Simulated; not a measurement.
Consider the redistribution: `O=C[SiH2][SiH2][SiH3]` + `C[S][Zn][OH]` → `O=C[SiH2][Zn][OH]` + `CS[SiH2][SiH3]`.

Program: an electronic-structure code. Geometries: PBE0-D4/def2-TZVP. ΔE: electronic, gas phase. CBS: MP2 limit from def2 TZ/QZ plus the TZ coupled-cluster correction, frozen cores. Functionals use def2-TZVPP. B3LYP here is the variant with VWN-RPA as its local correlation; programs differ in this. Scalar relativity is left out up to krypton. Each species was taken in one conformer, which may not be the lowest.

`O=C[SiH2][SiH2][SiH3]`:

Z-matrix (Å, degrees):
```
Si
C 1 1.932
Si 1 2.336 2 107.5
H 1 1.490 2 108.8 3 125.4
H 1 1.491 2 105.6 3 -119.1
O 2 1.206 1 121.3 3 21.9
H 2 1.116 1 119.6 3 -159.3
Si 3 2.343 1 110.1 2 -39.6
H 3 1.490 1 108.9 2 81.8
H 3 1.490 1 108.3 2 -160.8
H 8 1.486 3 110.0 1 -40.1
H 8 1.482 3 110.6 1 82.0
H 8 1.490 3 108.7 1 -158.6
```

`C[S][Zn][OH]`:

Cartesian coordinates in Å:
```
C 0.522 0.706 -1.398
S -0.331 1.440 0.037
Zn -0.700 -0.273 1.278
O -1.112 -1.693 2.261
H 0.733 1.531 -2.079
H 1.465 0.242 -1.115
H -0.107 -0.017 -1.916
H -0.470 -1.937 2.930
```

`O=C[SiH2][Zn][OH]`:

Cartesian coordinates in Å:
```
O 1.184 1.753 -0.306
C 1.240 1.128 0.725
Si 0.163 -0.451 1.015
Zn -1.045 -0.729 -0.969
O -2.007 -1.024 -2.438
H 1.932 1.474 1.530
H 1.099 -1.558 1.366
H -0.656 -0.192 2.236
H -1.909 -0.400 -3.159
```

`CS[SiH2][SiH3]`:

Z-matrix (Å, degrees):
```
C
S 1 1.816
H 1 1.090 2 111.0
H 1 1.090 2 111.0 3 -122.6
H 1 1.090 2 106.8 3 118.7
Si 2 2.128 1 100.1 3 61.3
Si 6 2.338 2 107.2 1 -179.9
H 6 1.491 2 110.5 1 -59.0
H 6 1.491 2 110.5 1 59.2
H 7 1.486 6 110.2 2 -59.9
H 7 1.488 6 109.4 2 -179.7
H 7 1.486 6 110.2 2 60.6
```

Q: Is it downhill or uphill in electronic energy at CCSD(T)/CBS, and by how much? (An estimate is asked.)

A: the program gave: Nearly level: ΔE = -1.6 kJ/mol.

Q: What do these levels give: r2SCAN-D4, B3LYP-D4, ωB97X-V, ωB97M-V, B2PLYP, PBE, r2SCAN, HF/def2-TZVPP, MP2/def2-TZVPP, SCS-MP2/def2-TZVPP, CCSD(T)/def2-TZVPP, CCSD/CBS(def2)? (Estimate.)

A: the program gave: r2SCAN-D4 -3.0, B3LYP-D4 -5.6, ωB97X-V -4.0, ωB97M-V -9.6, B2PLYP -6.7, PBE -6.1, r2SCAN -3.7, HF/def2-TZVPP -3.7, MP2/def2-TZVPP -5.8, SCS-MP2/def2-TZVPP -5.7, CCSD(T)/def2-TZVPP -3.0, CCSD/CBS(def2) -1.8 kJ/mol.

Largest T1 diagnostic among the species: 0.017.

Wall-clock times of runs on species here (8 to 13 atoms): PBE0-D4/def2-TZVPP single point (4 runs), 1.9 to 5.5 s each; r2SCAN-D4/def2-TZVPP single point (4 runs), 2.5 to 8 s each; B3LYP-D4/def2-TZVPP single point (4 runs), 2.8 to 8.5 s each; wB97M-V/def2-TZVPP single point (4 runs), 6 to 20 s each; PBE0-D4/def2-TZVP relaxation (4 runs), 25 s to 2.3 min each; CCSD(T)/def2-TZVPP single point (2 runs), 2.2 to 5.5 min each. They ran on 4 threads of Arm Neoverse V1 or Intel Xeon Platinum 8488C. The hosts were shared, and the program was a development build.
